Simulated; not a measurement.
Ionisation ladder of neptunium, from Np22+ to Np43+. Each ion is in the ground configuration listed by NIST, and IE = E(next ion) - E(this ion). Method: scalar-relativistic Kohn-Sham, PBE, spin-unpolarised, spherical densities, point nucleus; computed with a radial shooting solver on a logarithmic mesh with Libxc functionals.

species           configuration  IE, Delta-SCF (eV)  -e(HOMO) (eV)  HOMO  IE, NIST (eV)    kind  error (eV)
Np22+             [Xe] 4f14 5d3              560.27         545.69    5d            565  theory        -4.7
Np23+             [Xe] 4f14 5d2              590.35         575.61    5d            596  theory        -5.6
Np24+             [Xe] 4f14 5d1              620.79         605.89    5d            626  theory        -5.2
Np25+                 [Xe] 4f14              782.78         766.63    5p            770  theory       +12.8
Np26+    [Kr] 4d10 4f14 5s2 5p5              816.49         800.23    5p            810  theory        +6.5
Np27+    [Kr] 4d10 4f14 5s2 5p4              850.45         834.09    5p            850  theory        +0.5
Np28+    [Kr] 4d10 4f14 5s2 5p3              884.66         868.19    5p            880  theory        +4.7
Np29+    [Kr] 4d10 4f14 5s2 5p2              919.11         902.54    5p            980  theory       -60.9
Np30+    [Kr] 4d10 4f14 5s2 5p1              953.81         937.12    5p           1020  theory       -66.2
Np31+        [Kr] 4d10 4f14 5s2              1120.4         1102.1    5s           1130  theory        -9.6
Np32+        [Kr] 4d10 4f14 5s1              1158.6         1140.2    5s           1170  theory       -11.4
Np33+            [Kr] 4d10 4f14              1367.9         1336.0    4f           1280  theory       +87.9
Np34+            [Kr] 4d10 4f13              1433.2         1400.8    4f           1360  theory       +73.2
Np35+            [Kr] 4d10 4f12              1499.6         1466.7    4f           1430  theory       +69.6
Np36+            [Kr] 4d10 4f11              1567.2         1533.8    4f           1510  theory       +57.2
Np37+            [Kr] 4d10 4f10              1635.8         1601.8    4f           1590  theory       +45.8
Np38+             [Kr] 4d10 4f9              1705.4         1671.0    4f           1670  theory       +35.4
Np39+             [Kr] 4d10 4f8              1776.2         1741.2    4f           1740  theory       +36.2
Np40+             [Kr] 4d10 4f7              1847.9         1812.5    4f           1820  theory       +27.9
Np41+             [Kr] 4d10 4f6              1920.7         1884.8    4f           1910  theory       +10.7
Np42+             [Kr] 4d10 4f5              1994.6         1958.2    4f           1990  theory        +4.6
Np43+             [Kr] 4d10 4f4              2069.4         2032.6    4f           2070  theory        -0.6

Reference values: NIST Atomic Spectra Database (exp. = measured, semi-emp. = semi-empirical, theory = theoretical value adopted there). The ionisation energy per charge of the ion left behind rises most, in proportion, at Np25+ ([Xe] 4f14), from 24.832 to 30.107 eV. Spin polarisation and multiplet splitting are left out, so open shells lie too high by an amount that depends on their filling. Spin-orbit splitting is averaged out at the scalar-relativistic level.

Beside tabulated values, note that spin-unpolarised runs miss the spin-polarisation part of the exchange energy of open shells, and scalar-relativistic runs lack spin-orbit coupling.

Cost: 23 timed runs behind this took 0.11 to 0.15 s of wall time each (median 0.12 s), on one thread (processor not recorded).
